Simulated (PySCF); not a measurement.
Several molecules and their computed UV-vis stick spectra, shuffled. Method used: PySCF, TDDFT wB97X-D/def2-SVPD, vertical, gas phase, core orbitals frozen in the response, def2 core potentials past Kr. Geometries: PBE0-D3(BJ)/def2-SVP; one conformer of each isolated species. Triplets are in the Tamm–Dancoff approximation. Atoms past krypton carry core potentials; spin–orbit coupling is left out.

A. `c1[c]([SnH3])cccc1`
B. `[GeH3][Se][GeH3]`
C. `FB(F)[C@@H]1CC[O+]([GaH3-])C1`

Lowest singlet levels (six at most, fewer where fewer were computed) with oscillator strengths:

1. 229 nm (f 0.001); 204 nm (f 0.055); 190 nm (f 0.007); 186 nm (f 0.004); 180 nm (f 0.925); 179 nm (f 0.337); T1 4.17 eV
2. 182 nm (f 0.109); 175 nm (f 0.014); 162 nm (f 0.211); 155 nm (f 0.071); 154 nm (f 0.008); 150 nm (f 0.015); T1 6.15 eV
3. 242 nm (f 0.000); 238 nm (f 0.025); 199 nm (f 0.000); 195 nm (f 0.002); 182 nm (f 0.000); 177 nm (f 0.143); T1 4.77 eV

Question: Match each spectrum to its molecule.

Answer: 1 = A, 2 = C, 3 = B.
- A: S1 at 5.41 eV, HOMO-1→LUMO (50%), HOMO→LUMO+1 (46%); Löwdin shares by element: HOMO carbon 67% or more (atoms not listed hold the other 33%); LUMO carbon 62% or more (atoms not listed hold the other 38%); HOMO -9.13 and LUMO 1.09 eV.
- B: S1 at 5.12 eV, HOMO→LUMO+1 (90%); Löwdin shares by element: HOMO selenium 75%, germanium 17%; LUMO selenium 37%, germanium 34%, hydrogen 6% or more (atoms not listed hold the other 23%); HOMO -8.62 and LUMO 1.03 eV.
- C: S1 at 6.81 eV, HOMO→LUMO (90%); Löwdin shares by element: HOMO carbon 19% or more, hydrogen 15% or more, gallium 13%, boron 13% (atoms not listed hold the other 40%); LUMO gallium 39%, hydrogen 26% or more (atoms not listed hold the other 35%); HOMO -9.90 and LUMO 1.14 eV.

Run times: 3 timed runs behind this (TDDFT wB97X-D/def2-SVPD; inputs of 9 to 19 atoms) needed 63 s to 7.9 min of wall time each, on one thread of Arm Neoverse V2 or Intel Xeon at 2.5 GHz (where recorded). Some hosts were shared, so the times are rough.
